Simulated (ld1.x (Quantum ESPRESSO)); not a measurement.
# Logarithmic derivatives: Rh, TM

| Property | Result |
| --- | --- |
| Element | Rh (Z = 45) |
| Generator | ld1.x (Quantum ESPRESSO) 7.5 |
| Type | norm-conserving Troullier–Martins (Kleinman–Bylander form) |
| Functional | revPBE |
| Relativity | scalar-relativistic |
| Frozen core | [Ar] 3d10 4s2 |
| Valence charge | 15 |
| Reference configuration | 4p6 4d8 5s1 5p0 |
| Partial waves | 5s (bound): rc 2.30 bohr; 4p (bound): rc 1.90 bohr; 4d (bound): rc 1.40 bohr |
| Local potential | all-electron potential smoothed inside 2.25 bohr (lloc = -1) |
| Core correction | Bessel-smoothed model core inside 1.05 bohr |

The phase is arctan(r·u′/u) with u = r·R(r), unwrapped; energies in Ry, scanned from -6 to 5 Ry. A pole is an energy at which the radial function vanishes at the test radius. The pseudo phase is shifted by a multiple of π to meet the all-electron one at the reference energy, and phase errors are pseudo minus all-electron; the curves can meet again beyond the range given. Levels narrower than the energy grid can be missing from the lists of poles.

Task: For each channel, where are the poles, and over which energies does the pseudopotential scatter like the atom?

Result:

```csv
channel,radius (bohr),reference energy (Ry),"poles, all-electron","poles, pseudo",unbroken range about the reference energy with phases within 0.05 rad,phase error 1 Ry above the reference energy (rad)
s,2.49,-0.31,2.67,"0.21, 2.90",-5.9 to 0.0,-3.055
p,2.49,-3.70,"-3.64, 4.02","-3.64, 4.41",below 0.0,+0.002
d,2.49,-0.43,-0.04,-0.04,below 1.9,+0.006
```

Phases in the s channel:

```tsv
E (Ry)	all-electron	pseudo
-6.00	1.486	1.391
-5.48	1.395	1.380
-4.96	1.378	1.368
-4.44	1.362	1.354
-3.92	1.343	1.336
-3.40	1.320	1.312
-2.88	1.290	1.282
-2.36	1.247	1.238
-1.84	1.182	1.172
-1.32	1.070	1.059
-0.80	0.832	0.822
-0.28	0.198	0.198
0.24	-0.769	-2.337
0.76	-1.207	-4.272
1.28	-1.384	-4.485
1.80	-1.479	-4.591
2.32	-1.540	-4.658
2.84	-1.585	-4.707
3.36	-1.623	-4.749
3.88	-1.660	-4.788
4.40	-1.698	-4.830
4.92	-1.744	-4.883
```

Cost: the calculation behind this needed 2.3 s (wall time) on one thread (processor not recorded).
